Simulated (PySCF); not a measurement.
Excited states between 380 and 750 nm. Vertical TDDFT excitations of isolated species (PySCF; the level stands beside each; core orbitals frozen in the response), one conformer each, no solvent. Atoms past krypton carry core potentials; spin–orbit coupling is left out.

1. `Cc1cccpc1`
2. `PC1=CC=CC=C1`
3. `[PH3]->[Pd+]1234([I])<-[cH]5[cH]->1[cH]->2[cH-]->3[cH]->45`
4. `ClC[SiH]1[SiH2][SiH2][SiH2]1`
5. `Nc1cccnc1`
6. `CC(C)[SiH2][GeH3]`
7. `[H]/N=C\C=O`

Task: For which of them does the calculation put a singlet between 380 and 750 nm?

Result: 3 and 7.

1. (PBE0/def2-SVPD on a GFN2-xTB geometry) 257 nm (f 0.003); 251 nm (f 0.017); 240 nm (f 0.105); 225 nm (f 0.000); 205 nm (f 0.310).
2. (CAM-B3LYP/def2-SVPD on a PBE0-D3(BJ)/def2-SVP geometry) 240 nm (f 0.000); 221 nm (f 0.201); 201 nm (f 0.021); 198 nm (f 0.041); 188 nm (f 0.386).
3. (CAM-B3LYP/def2-SVPD on a PBE0-D3(BJ)/def2-SVP geometry) 704 nm (f 0.000); 440 nm (f 0.005); 398 nm (f 0.003); 366 nm (f 0.016); 300 nm (f 0.006). 3 computed singlets (S1 to S3) lie in the visible range (380 to 750 nm), the largest f among them at 440 nm, f = 0.0053; light of that wavelength is blue, and its complementary colour is yellow; a Tamm–Dancoff triplet lies at 502 nm, without intensity as long as spin–orbit coupling is left out.
4. (CAM-B3LYP/def2-SVPD on a PBE0-D3(BJ)/def2-SVP geometry) 243 nm (f 0.002); 217 nm (f 0.007); 215 nm (f 0.001); 202 nm (f 0.000); 197 nm (f 0.032).
5. (CAM-B3LYP/def2-SVPD on a PBE0-D3(BJ)/def2-SVP geometry) 259 nm (f 0.068); 247 nm (f 0.005); 219 nm (f 0.093); 214 nm (f 0.043); 213 nm (f 0.052).
6. (CAM-B3LYP/def2-SVPD on a PBE0-D3(BJ)/def2-SVP geometry) 174 nm (f 0.029); 172 nm (f 0.137); 167 nm (f 0.014); 162 nm (f 0.010); 158 nm (f 0.190).
7. (PBE0/def2-SVPD on a PBE0-D3(BJ)/def2-SVP geometry) 386 nm (f 0.001); 286 nm (f 0.001); 190 nm (f 0.154); 174 nm (f 0.000); 164 nm (f 0.000). S1 lies in the visible range (380 to 750 nm), at 386 nm, f = 0.0011; light of that wavelength is violet, and its complementary colour is yellow-green; a Tamm–Dancoff triplet lies at 481 nm, without intensity as long as spin–orbit coupling is left out.

Wall time of the runs: TDDFT PBE0/def2-SVPD (2 runs, 7 to 14 atoms), 21 to 30 s each; TDDFT CAM-B3LYP/def2-SVPD (5 runs, 13 to 17 atoms), 35 s to 18 min each. They ran on one thread of various Arm Neoverse and Intel Xeon processors (where recorded). Each time covers all that its run computed. Some hosts were shared, so the times are rough.
